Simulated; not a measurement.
A made-up structure of C₂H₂AlO, doublet:

| atom | x (Å) | y (Å) | z (Å) |
| --- | --- | --- | --- |
| C1 | 0.5731 | 0.7110 | 0.3904 |
| C2 | -0.8295 | -1.3077 | 0.1402 |
| O3 | -0.1839 | -0.2253 | -0.1335 |
| Al4 | -1.3403 | -1.3807 | -1.6278 |
| H5 | 0.8294 | 0.6817 | 1.4477 |
| H6 | 0.9512 | 1.5210 | -0.2170 |

It is relaxed with PBE-D4/def2-SVP and then PBE0-D4/def2-TZVP. Atoms count as bonded within 1.22 times the sum of their covalent radii (H–H: 0.88 Å). The end point is not checked to be a true minimum.

Q: Does its bonding change? (A judgement: the text doesn't fix the answer.)

A: The calculation gives: Yes. Formed: none; broken: O3–Al4.

Where it ends: The first stage lowers the energy by 0.93 eV in 12 steps. It ends as C₂H₂AlO ([CH2][O][C][Al]):
C1  (0.662, 0.798, 0.511)
C2  (-0.686, -0.808, -0.576)
O3  (0.031, 0.252, -0.521)
Al4  (-1.804, -2.261, -1.172)
H5  (0.596, 0.319, 1.476)
H6  (1.200, 1.701, 0.281)
(Å)

Labels in which every atom is bracketed show which atoms are joined, not bond orders.

For scale, one of the runs: PBE0-D4/def2-TZVP relaxation, 142 basis functions, launched by `dft run in.yaml --threads 2 --pin off --events-out ev --progress --plain --max-ram 4352MiB`. The run took about 2.8 min on 2 CPU threads of an Arm Neoverse N1 (shared host).
